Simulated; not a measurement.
## GeH2OS: structure from calculated spectroscopic constants

These gas-phase data were calculated for one isomer of GeH2OS at B3LYP-D3(BJ)/def2-SVP (harmonic, unscaled wavenumbers; equilibrium rotational constants with average atomic masses):

| Property | Result |
| --- | --- |
| rotational constants | 20.14, 3.55, 3.018 GHz |
| all wavenumbers above 1500 cm⁻¹ | 3803, 2157 |

Candidates:

(1) `[O]=[GeH][SH]`, a singlet
(2) `[OH][GeH]=[S]`, a singlet

Problem. Which structure fits?

Solution. Candidate (2). The band at 3803 cm⁻¹ lies where the O–H stretch is expected; (1) has no mode between 3300 and 4000 cm⁻¹.

The same quantities for all candidates:

```
     rotational constants (GHz)  wavenumbers above 1500 cm⁻¹  E above the lowest, B3LYP-D3(BJ)/def2-SVP (kcal/mol)
(1)          21.64, 3.25, 2.826                   2664, 2088                                                  25.4
(2)          20.14, 3.55, 3.018                   3803, 2157                                                   0.0
```

Harmonic stretches to hydrogen usually lie a few per cent above observed fundamentals. Each candidate is one conformer. Programs: an electronic-structure code.

Run times: 4 timed runs behind this (inputs of 5 atoms) needed 14 to 47 s of wall time each, on one thread of Arm Neoverse V1. Launch command: `dft run input.yaml --threads 1 --pin off --max-ram 2610MiB --events-out events.jsonl --progress --plain --runs-dir runs`. The hosts were shared with other jobs. The program was a development build.
